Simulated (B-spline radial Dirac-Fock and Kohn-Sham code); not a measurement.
**Scattering functions of Ni**

System: the Ni atom, configuration [Ar] 3d7 4s2 4p1 (an excited configuration).

Input of the calculation (task.json; shells as n, l, electrons):

```json
{"items": [{
  "Z": 28,
  "q": 0,
  "cfg": [[1, 0, 2], [2, 0, 2], [2, 1, 6], [3, 0, 2], [3, 1, 6], [3, 2, 7], [4, 0, 2], [4, 1, 1]],
  "A": 58,
  "rrms": 3.7757,
  "do": ["scatter"],
  "s": [0.0, 0.05, 0.07, 0.08, 0.11, 0.14, 0.17, 0.22, 0.27, 0.35, 0.44, 0.56, 0.7, 0.89, 1.13, 1.42, 1.8, 2.28, 2.89, 3.65, 4.62, 5.85, 7.41],
  "pz": [0, 0.1, 0.15, 0.22, 0.32, 0.47, 0.68, 1.0, 1.5, 2.2, 3.2, 4.7, 6.9, 10.0, 15.0, 22.0, 32.0, 47.0, 69.0, 100.0, 150.0],
  "hv_scatter": [2000, 10000, 17479.3, 30000, 50000, 100000, 200000, 500000]
}]}
```

Launch: `python xray_run.py task.json out`

Model: Dirac-Fock densities. Program: an atomic code on a B-spline grid. f₀ is the Fourier transform of the spherical electron density, S the Waller-Hartree incoherent function, and s = sin θ/λ. The electron scattering factor follows from the Mott-Bethe formula f_e = 0.023934 Å⁻¹·(Z − f₀)/s².

```csv
s (Å⁻¹),f₀,S,f_e (Å)
0,28.000,0.000,–
0.05,27.234,1.053,7.338
0.07,26.598,1.824,6.848
0.08,26.241,2.223,6.579
0.11,25.094,3.370,5.748
0.14,23.929,4.385,4.971
0.17,22.806,5.283,4.301
0.22,21.054,6.647,3.435
0.27,19.414,7.956,2.819
0.35,16.953,9.951,2.158
0.44,14.448,11.954,1.675
0.56,11.701,14.222,1.244
0.7,9.427,16.386,0.907
0.89,7.597,18.591,0.616
1.13,6.377,20.479,0.405
1.42,5.391,22.052,0.268
1.8,4.219,23.554,0.176
2.28,2.977,24.846,0.115
2.89,1.995,25.812,0.075
3.65,1.439,26.475,0.048
4.62,1.146,26.991,0.030
5.85,0.918,27.414,0.019
7.41,0.673,27.719,0.012
```

f₀ starts at the number of electrons, 28, and has fallen to half at s ≈ 0.46 Å⁻¹. The sum of ⟨r²⟩ over the electrons is 45.03 bohr². It fixes the forward electron scattering factor, f_e(0) = (a₀/3)Σ⟨r²⟩ = 7.943 Å.
